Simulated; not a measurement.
A nudged elastic band was laid between two geometries of BF2H + Cl (5 atoms, charge 0, multiplicity 2).

All numbers below come from UKS BHLYP-D4/def2-SVP.

* movable images: 7
* climbing image: yes
* spring: 5.0 eV/Å²
* optimiser: quadratic models (default)
* start path: through a guess of the saddle point
* force threshold: 0.05 eV/Å
* iteration limit: 60
* end points: relaxed

Initial state:

```xyz
5
Properties=species:S:1:pos:R:3
B 0.000 0.000 -0.079
H 0.000 0.000 1.115
F 1.119 0.000 -0.746
F -1.119 0.000 -0.746
Cl 0.000 0.000 3.686
```

Final state:

```xyz
5
Properties=species:S:1:pos:R:3
B 0.000 -0.006 -0.217
H 0.000 -0.010 1.914
F 1.133 0.005 -0.840
F -1.133 0.005 -0.840
Cl 0.000 0.005 3.212
```

Task: What changes between the two ends?

Result: Bonds broken: B1–H2. Bonds formed: H2–Cl5. BF2H + Cl becomes BF2 + ClH.

Task: Give the energies along the band, and the barrier.

Result: It converged. The highest image is number 6 of 0 to 8, 13.0 kcal/mol above the first end and 0.1 kcal/mol above the last; the last end lies 12.9 kcal/mol above the first. The top lies less than 8 meV above the higher end, about what the thresholds resolve: that end is a shoulder or a very shallow well. A vibrational analysis at the climbing image gives one clearly imaginary mode, 110i cm⁻¹: a first-order saddle point.

```
image  path coordinate (Å)  energy (kcal/mol)  B1–H2 (Å)  H2–Cl5 (Å)
    0                 0.00                0.0       1.19        2.57
    1                 0.20                0.1       1.20        2.37
    2                 0.39                0.6       1.20        2.15
    3                 0.59                2.0       1.22        1.92
    4                 0.79                7.2       1.36        1.64
    5                 0.98               12.4       1.60        1.43
    6                 1.18               13.0       1.82        1.34
    7                 1.34               12.9       1.98        1.31
    8                 1.51               12.9       2.13        1.30
```

Task: What is the geometry of the highest image?

Result: 
```xyz
5
Properties=species:S:1:pos:R:3:forces:R:3
B 0.000 0.007 -0.102 0.00 0.00 0.00
H 0.000 0.021 1.720 0.00 0.00 0.00
F 1.133 -0.007 -0.723 0.00 0.00 0.00
F -1.133 -0.007 -0.723 0.00 0.00 0.00
Cl 0.000 -0.014 3.058 0.00 0.00 0.00
```

The run took 10 min on 1 thread of Arm Neoverse V1, with other jobs on the host, peak memory 0.17 GiB.
